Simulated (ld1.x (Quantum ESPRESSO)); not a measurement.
# Au (Z = 79) TM: all-electron and pseudo phase curves

ld1.x (Quantum ESPRESSO) 7.5 input, shortened:

```
&input
   title='Au', zed=79., rel=1, dft='BLYP', iswitch=3,
   config='[Xe] 4f14 5d10 6s1 6p0'
 /
 &inputp
   pseudotype=2, tm=.true., lloc=1,
   nlcc=.true., rcore=0.75
 /
3
5S  1  0   2.00   0.00  1.45  1.45  0.0
5D  3  2  10.00   0.00  2.20  2.20  0.0
5P  2  1   6.00   0.00  1.25  1.25  0.0
 &test
   configts(1)='5s2 5p6 5d10 6s1 6p0'
 /
```

Occupied shells without a wave of their own: 6s. They enter only through the test configuration that unscreens the potential, and ld1.x also counts them in the model core charge.

The phase is arctan(r·u′/u) with u = r·R(r), unwrapped; energies in Ry, scanned from -10 to 5 Ry. A pole is an energy at which the radial function vanishes at the test radius. The pseudo phase is shifted by a multiple of π to meet the all-electron one at the reference energy, and phase errors are pseudo minus all-electron; the curves can meet again beyond the range given. Levels narrower than the energy grid can be missing from the lists of poles.

Question: For each channel, where are the poles, and over which energies does the pseudopotential scatter like the atom?

Answer:

```
channel  radius (bohr)  reference energy (Ry)  poles, all-electron  poles, pseudo  unbroken range about the reference energy with phases within 0.05 rad  phase error 1 Ry above the reference energy (rad)
      s           2.40                  -7.96          -7.94, 2.44    -7.94, 1.67                                                             below -1.5                                             -0.000
      p           2.40                  -4.39          -4.32, 4.48    -4.32, 4.29                                                              below 0.6                                             -0.000
      d           2.40                  -0.50                 0.03           0.03                                                        the whole range                                             +0.001
```

The potential misses its own reference levels by up to 1.2 eV, so it is not fit for use. ld1.x takes every shell without a wave as core, so the model core holds the 6s electrons as well and exchange and correlation see them twice. This cancels in the reference configuration, but the file is broken for other ones, and its errors say nothing about a proper core correction.

Phases in the p channel:

```csv
E (Ry),all-electron,pseudo
-10.00,1.433,1.433
-9.76,1.431,1.431
-9.52,1.429,1.429
-9.28,1.427,1.427
-9.04,1.425,1.425
-8.80,1.422,1.422
-8.56,1.420,1.420
-8.32,1.417,1.417
-8.08,1.415,1.415
-7.84,1.412,1.412
-7.60,1.409,1.409
-7.36,1.405,1.405
-7.12,1.402,1.402
-6.88,1.398,1.398
-6.64,1.394,1.394
-6.40,1.389,1.389
-6.16,1.384,1.384
-5.92,1.377,1.377
-5.68,1.370,1.370
-5.44,1.361,1.361
-5.20,1.348,1.347
-4.96,1.326,1.326
-4.72,1.274,1.274
-4.48,0.646,0.644
-4.24,-1.650,-1.650
-4.00,-1.725,-1.725
-3.76,-1.753,-1.753
-3.52,-1.771,-1.771
-3.28,-1.786,-1.786
-3.04,-1.799,-1.799
-2.80,-1.812,-1.813
-2.56,-1.827,-1.827
-2.32,-1.842,-1.842
-2.08,-1.859,-1.859
-1.84,-1.878,-1.879
-1.60,-1.901,-1.902
-1.36,-1.927,-1.928
-1.12,-1.959,-1.961
-0.88,-1.999,-2.002
-0.64,-2.049,-2.053
-0.40,-2.116,-2.122
-0.16,-2.206,-2.217
0.08,-2.336,-2.353
0.32,-2.529,-2.557
0.56,-2.815,-2.862
0.80,-3.200,-3.263
1.04,-3.601,-3.663
1.28,-3.917,-3.965
1.52,-4.132,-4.168
1.76,-4.276,-4.303
2.00,-4.376,-4.398
2.24,-4.448,-4.467
2.48,-4.503,-4.519
2.72,-4.546,-4.561
2.96,-4.581,-4.595
3.20,-4.610,-4.623
3.44,-4.635,-4.647
3.68,-4.656,-4.668
3.92,-4.675,-4.687
4.16,-4.692,-4.704
4.40,-4.707,-4.720
4.64,-4.722,-4.735
4.88,-4.736,-4.749
```

Cost: the run behind this took 1.8 s (wall time) on one thread (processor not recorded).
